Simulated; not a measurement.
The gradient vanishes at this geometry of [GeF4]+ (point group D4h).

```xyz
5

Ge     0.0000     0.0000     0.0000
F      1.7109     0.0000     0.0000
F      0.0000     1.7109     0.0000
F     -1.7109     0.0000     0.0000
F      0.0000    -1.7109     0.0000
```
Charge +1, spin multiplicity 2.

### Question
A frequency calculation with PBE0-D3(BJ)/def2-TZVP, unrestricted follows. What does it show?

### Answer
Saddle of order 3, 311i, 311i, 116i cm⁻¹. Harmonic wavenumbers (cm⁻¹): 311i, 311i, 116i, 228, 253, 466 (the lowest ones). The lowest imaginary mode moves mainly F3, F5, Ge1. Stepping along it and relaxing lowers the energy by 27.5 kcal/mol: the bonds are kept, in a shape that is trigonal monopyramidal (that point against this one: F–Ge 1.65/1.66/2.10 against 1.71 Å; sorted bond angles differing by up to 61°, perhaps another electronic state), and the point group is then Cs (first-order saddle, 138i cm⁻¹). Further pushes lead 4.29 kcal/mol lower still, to a minimum (same bonds, four-coordinate with largest angles of 122° and 114°; C2v). The finite-difference Hessian keeps the D3 coordination weights fixed. At the final point <S²> = 0.76.
